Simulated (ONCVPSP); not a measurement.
PBE ONCV dataset for Ra, scalar-relativistic all-electron reference.

ONCVPSP 4.0.1 input, shortened (lines: element, Z, core and valence counts, functional; n l f; lmax; l rc ep ncon nbas qcut; lloc lpopt rc5 dvloc0; l nproj debl; icmod fcfact rcfact), PBE, scalar-relativistic:

```
  Ra 88.00   15    2        4      upf
    1    0    2.00
    2    0    2.00
    2    1    6.00
    3    0    2.00
    3    1    6.00
    3    2   10.00
    4    0    2.00
    4    1    6.00
    4    2   10.00
    4    3   14.00
    5    0    2.00
    5    1    6.00
    5    2   10.00
    6    0    2.00
    6    1    6.00
    7    0    1.50
    7    1    0.50
    2
    0    1.55    0.00    4    8    4.50
    1    2.15    0.00    3    7    3.70
    2    2.15    0.41    4    8    3.90
    4    3    1.35    0.00
    0    2    0.60
    1    2    3.80
    2    2    1.80
    0    0.00    0.00
```

All-electron outer shells of the reference configuration (PBE, scalar-relativistic, ld1.x):

| shell | level (eV) | outermost node (bohr) | outermost maximum (bohr) |
| --- | --- | --- | --- |
| 6p | -17.27 | 0.98 | 1.84 |
| 7s | -3.67 | 1.99 | 4.05 |
| 7p | -1.33 | 2.55 | 5.67 |

Task: Is a potential produced?

Result: No. ONCVPSP 4.0.1 stopped with "ERROR pspot: first pseudo wave function has node, program will stop": the optimised pseudo-wave of the first projector has a node, so the radial equation cannot be inverted for a potential. The 7s radius of 1.55 bohr lies inside the outermost node of the all-electron wave at 1.99 bohr; The 7p radius of 2.15 bohr lies inside the outermost node of the all-electron wave at 2.55 bohr. It happened in the s channel.

The ONCVPSP run behind this lasted 0.41 s of wall time on one thread (processor not recorded).
